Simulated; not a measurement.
C44H42⁻, a nanocrystal cut from cubic diamond. Total charge -1; doublet. Geometry r2SCAN-D4/def2-SVP, that of the neutral singlet; atoms count from 1.

```xyz
86

C     0.156    3.547    0.847
C     2.159    2.887   -0.564
C     1.126    1.231    1.025
C    -0.101    3.248   -1.661
C     0.096   -0.447    2.588
C    -0.868    1.888    2.412
C    -1.137    1.592   -0.073
C    -2.161   -0.087    1.494
C     2.065   -1.095    1.202
C     3.106    0.581   -0.387
C     0.870    0.932   -1.486
C     1.809   -1.393   -1.302
C     1.039   -2.774    2.772
C    -1.200   -2.429    1.675
C     0.771   -3.077    0.287
C    -0.171   -0.750    0.107
C    -2.413   -0.380   -0.970
C    -0.412   -1.038   -2.379
C    -1.452   -2.722   -0.791
C    -1.377    1.297   -2.561
C    -3.445   -2.058    0.597
C     0.531   -3.366   -2.202
C    -0.531    3.366    2.202
C     3.445    2.058   -0.597
C     0.412    1.038    2.379
C     2.413    0.380    0.970
C     1.377   -1.297    2.561
C     1.452    2.722    0.791
C    -0.771    3.077   -0.287
C     1.200    2.429   -1.675
C     0.171    0.750   -0.107
C    -1.039    2.774   -2.772
C    -0.870   -0.932    1.486
C    -1.809    1.393    1.302
C    -2.065    1.095   -1.201
C    -3.106   -0.581    0.387
C     1.137   -1.592    0.073
C     2.161    0.087   -1.494
C    -0.096    0.447   -2.588
C     0.868   -1.888   -2.412
C     0.101   -3.248    1.661
C    -2.159   -2.887    0.565
C    -0.156   -3.547   -0.847
C    -1.126   -1.231   -1.025
H     0.402    4.614    0.689
H     2.398    3.957   -0.716
H     0.147    4.317   -1.808
H    -0.406   -0.576    3.569
H    -1.365    1.750    3.391
H    -2.653   -0.217    2.479
H     2.997   -1.695    1.172
H     4.031   -0.026   -0.409
H     2.742   -1.992   -1.321
H     0.561   -2.916    3.758
H     1.965   -3.378    2.770
H    -1.697   -2.551    2.659
H     1.707   -3.671    0.262
H    -3.089   -0.724   -1.779
H    -1.096   -1.379   -3.182
H    -2.132   -3.058   -1.600
H    -2.056    0.946   -3.361
H    -3.959   -2.195    1.566
H    -4.139   -2.404   -0.190
H     1.452   -3.975   -2.244
H    -0.131   -3.722   -3.012
H     0.131    3.722    3.012
H    -1.452    3.975    2.244
H     4.139    2.404    0.190
H     3.959    2.195   -1.566
H     1.096    1.379    3.182
H     3.089    0.724    1.779
H     2.056   -0.946    3.361
H     2.132    3.058    1.600
H    -1.707    3.671   -0.262
H     1.697    2.551   -2.659
H    -1.965    3.378   -2.770
H    -0.561    2.916   -3.758
H    -2.742    1.992    1.321
H    -2.997    1.695   -1.172
H    -4.031    0.025    0.409
H     2.653    0.217   -2.479
H     0.406    0.576   -3.569
H     1.365   -1.750   -3.391
H    -0.147   -4.317    1.808
H    -2.398   -3.957    0.716
H    -0.402   -4.614   -0.689
```

Single mean-field runs in def2-SVP are fitted with def2-universal-jkfit. The highest occupied level of the charge -1 doublet lies above zero (up to 2.97 eV). By energy differences it is unbound by 1.91 eV (vertical, to the charge 0 singlet, at PBE0-D4/def2-SVP) and held by the finite basis.

(1) Estimate the Mulliken populations of the heavy atoms from the PBE0/def2-SVP orbitals of the program.

(2) Where does the spin sit?

(3) And the Mayer bond orders between bonded heavy atoms (over 0.3, the first 40 of 67)?

Answers

(1) 
```csv
atom,charge (e),spin (α − β)
C1,-0.01,-0.01
C2,-0.01,-0.01
C3,-0.26,0.00
C4,-0.01,-0.01
C5,0.10,-0.01
C6,-0.03,-0.01
C7,-0.26,0.00
C8,0.10,-0.01
C9,0.10,-0.01
C10,-0.03,-0.01
C11,-0.26,0.00
C12,0.10,-0.01
C13,0.24,-0.01
C14,0.04,-0.01
C15,0.04,-0.01
C16,-0.07,0.01
C17,0.10,-0.01
C18,0.10,-0.01
C19,0.04,-0.01
C20,-0.03,-0.01
C21,0.24,-0.01
C22,0.24,-0.01
C23,0.24,-0.01
C24,0.24,-0.01
C25,0.10,-0.01
C26,0.10,-0.01
C27,-0.03,-0.01
C28,0.04,-0.01
C29,0.04,-0.01
C30,0.04,-0.01
C31,-0.07,0.01
C32,0.24,-0.01
C33,-0.26,0.00
C34,0.10,-0.01
C35,0.10,-0.01
C36,-0.03,-0.01
C37,-0.26,0.00
C38,0.10,-0.01
C39,0.10,-0.01
C40,-0.03,-0.01
C41,-0.01,-0.01
C42,-0.01,-0.01
C43,-0.01,-0.01
C44,-0.26,0.00
```
Mulliken values and Mayer orders depend strongly on the basis.

(2) Summed by element: C -0.33, H 1.33, of 1 unpaired in all. Largest on single atoms: H81 0.04, H50 0.04, H82 0.04.

(3) C1–C23 1.06 (1.53 Å); C1–C28 1.03 (1.54 Å); C1–C29 1.03 (1.54 Å); C2–C24 1.06 (1.53 Å); C2–C28 1.03 (1.54 Å); C2–C30 1.03 (1.54 Å); C3–C25 1.00 (1.54 Å); C3–C26 1.00 (1.54 Å); C3–C28 1.00 (1.54 Å); C3–C31 0.95 (1.56 Å); C4–C29 1.03 (1.54 Å); C4–C30 1.03 (1.54 Å); C4–C32 1.06 (1.53 Å); C5–C25 1.04 (1.53 Å); C5–C27 1.02 (1.54 Å); C5–C33 1.00 (1.54 Å); C6–C23 1.06 (1.53 Å); C6–C25 1.02 (1.54 Å); C6–C34 1.02 (1.54 Å); C7–C29 1.00 (1.54 Å); C7–C31 0.95 (1.56 Å); C7–C34 1.00 (1.54 Å); C7–C35 1.00 (1.54 Å); C8–C33 1.00 (1.54 Å); C8–C34 1.04 (1.53 Å); C8–C36 1.02 (1.54 Å); C9–C26 1.04 (1.53 Å); C9–C27 1.02 (1.54 Å); C9–C37 1.00 (1.54 Å); C10–C24 1.06 (1.53 Å); C10–C26 1.02 (1.54 Å); C10–C38 1.02 (1.54 Å); C11–C30 1.00 (1.54 Å); C11–C31 0.95 (1.56 Å); C11–C38 1.00 (1.54 Å); C11–C39 1.00 (1.54 Å); C12–C37 1.00 (1.54 Å); C12–C38 1.04 (1.53 Å); C12–C40 1.02 (1.54 Å); C13–C27 1.06 (1.53 Å).
